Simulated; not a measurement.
Input (PBE0/6-31G*):

Input:
```yaml
crystal:
  periodic: [false, false, false]
  atoms:
    - {symbol: O, position_ang: [1.12597235, 0.31349809, -0.45928207]}
    - {symbol: B, position_ang: [0.00766325, -0.00083978, 0.02086262]}
    - {symbol: O, position_ang: [-1.16366227, -0.30936783, 0.35667418]}
    - {symbol: H, position_ang: [2.03405412, -0.00587611, -0.34018973]}
    - {symbol: H, position_ang: [-1.77085104, -0.02296707, 1.05673972]}
basis:
  gaussian:
    orbitals: 6-31G*
hamiltonian:
  xc: {name: PBE0}
total_charge: 1
```

End of the output:

```
WARN dft: RAYON_NUM_THREADS=1 ignored (pool sized by the plan → 1); use --threads N
Functional definition: PBE0
integrals: 0.01 GiB planned
512 factors; their error is unknown
mean field: 0.10 GiB planned
mean field evaluation 1: about -4777.3975 eV, gradient 9.2e1 eV
mean field evaluation 2: about -4762.3944 eV, gradient 1.3e2 eV
mean field evaluation 4: about -4791.1730 eV, gradient 1.8e0 eV
mean field evaluation 8: about -4791.1794 eV, gradient 2.7e-2 eV
mean field evaluation 16: about -4791.1736 eV, gradient 9.5e-6 eV
mean field -4791.17358891 eV, -176.0723818183 hartree, gradient 9.5e-6 eV, S^2 0.000000; 0 other end points of the search recorded, 0 dependent functions left out
reference -4791.17360176 eV, -176.0723822905 hartree; 11, 11 occupied and 38, 38 virtual orbitals, 512 factors
Total energy: -4791.17360176 eV, -176.0723822905 hartree
```
